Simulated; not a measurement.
In2+, 47 electrons, occupied as [Kr] 4d10 5s1.

Calculated with a radial shooting solver on a logarithmic mesh with Libxc functionals: scalar-relativistic Kohn-Sham, exchange-only r2SCAN, spin-polarised, spherical densities, finite nucleus; open shells are filled with parallel spins first (spin-orbit coupling, left out, can overturn this in heavy ions); meta-GGA in the generalised Kohn-Sham scheme; Fermi nuclear charge, rms radius 4.6156 fm.

Energy parts (eV):
| part | energy |
|---|---|
| total | -159972.692 |
| kinetic | 166806.035 |
| electron-nucleus | -386088.581 |
| Hartree | 63584.298 |
| exchange | -4274.445 |

Orbitals (lengths in bohr, moments of r in powers of bohr; r(max) is where P^2 peaks):
orbital  occ.  eigenvalue (eV)   <1/r>   r(max)     <r^2>
1s up       1        -27824.37   51.85  0.01922  0.001195
1s down     1        -27824.34   51.85  0.01922  0.001195
2s down     1        -4196.146   11.83   0.1085   0.01946
2s up       1        -4196.132   11.83   0.1085   0.01946
2p down     3        -3764.874   11.38  0.08694   0.01537
2p up       3        -3764.871   11.38  0.08694   0.01537
3s up       1        -816.4971   4.197   0.3150    0.1383
3s down     1        -816.4648   4.197   0.3150    0.1383
3p up       3        -674.0183   3.990   0.3085    0.1394
3p down     3        -673.9861   3.990   0.3085    0.1394
3d up       5        -453.2655   3.752   0.2588    0.1250
3d down     5        -453.2453   3.753   0.2588    0.1250
4s up       1        -140.3525   1.620   0.7720    0.8207
4s down     1        -140.3018   1.620   0.7723    0.8198
4p up       3         -97.6837   1.467   0.8177    0.9774
4p down     3         -97.6132   1.469   0.8180    0.9731
4d up       5         -36.0421   1.142   0.9311     1.638
4d down     5         -35.6911   1.154   0.9292     1.581
5s up       1         -23.4653  0.5389    2.083     6.324
5s down     0         -20.9729  0.5440    2.053     6.351
5p up       0         -15.6199  0.4535    2.453     8.609
5p down     0         -13.5990  0.4273    2.518     9.985

The highest occupied level is 5s up at -23.465 eV. The spin density at the nucleus is 37.53 e/bohr^3 (1s 0.28, 2s 0.20, 3s 0.01, 4s 0.17, 5s 36.86). For comparison, the ionisation energy in NIST's Atomic Spectra Database is 28.044 eV (measured). In exact Kohn-Sham theory the highest level is minus the ionisation energy, but local and semilocal functionals leave it too shallow, through self-interaction and a potential that decays too fast; potentials with the right tail come closer. The density falls to 0.001 e/bohr^3 at r = 3.59 bohr.

Timing: the run behind this took 0.17 s of wall time on one thread (processor not recorded).
